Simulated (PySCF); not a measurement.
Two-component Hartree-Fock for Rn⁶⁹⁺ (radon, charge +69)

Start: [Ne] 3s2 3p5; 3p1/2 filled at m_j = -1/2, +1/2; 3p3/2 filled at m_j = -1/2, +1/2, +3/2. Calculated with PySCF 2.14 in an even-tempered Gaussian basis (17 s from 25 bohr⁻², ratio 2.4; 15 p from 32 bohr⁻², ratio 2.4; 4 d from 110 bohr⁻², ratio 2.6; 4 f from 170 bohr⁻², ratio 2.6): generalised Hartree-Fock with the X2C-1e Hamiltonian and a Gaussian nucleus; one run each with spin-orbit coupling (SO) switched off, then screened by Boettger's factors.

```tsv
spinor shell	electrons	ε, spin-free (eV)	ε, screened SO (eV)	weight of nominal j (screened SO)	rms radius, screened SO (bohr)
1s1/2	2	-104841.0	-104786.2	1.000	0.0169
2s1/2	2	-23840.0	-23821.6	1.000	0.0676
2p1/2	2	-21120.6	-23162.9	1.000	0.0568
2p3/2	4	-21120.6	-20352.9	1.000	0.0653
3s1/2	2	-9421.3	-9415.1	1.000	0.164
3p1/2	2	-8624.3	-9156.7	1.000	0.155
3p3/2	3	-8624.3	-8418.2	1.000	0.169
```

```
   quantity     spin-free   screened SO
E (hartree)  -17879.43536  -17937.49347
        M_J           3/2           3/2
       ⟨J²⟩         3.750         3.750
       ⟨L²⟩         2.000         2.092
       ⟨S²⟩         0.750         0.842
```

Each row is a mean over spinors that exchange with the open shell spreads, by up to 34.018 eV (3s1/2).

Breit and QED terms are absent; they matter most for the inner s and p1/2 levels.

Densities and radii are taken from the X2C orbitals without a picture-change correction, which distorts them close to the nucleus.

Without spin-orbit coupling the j labels of p, d and f shells carry no meaning; the spin-free column gives the mean over the occupied spinors of each nl shell.

Timing: of two timed runs behind this, the shorter took 4.2 s of wall time and the longer 4.3 s, on one thread of Arm Neoverse V1. The hosts were shared with other jobs, which can slow a run. Work shared with other runs, such as the integrals, isn't counted.
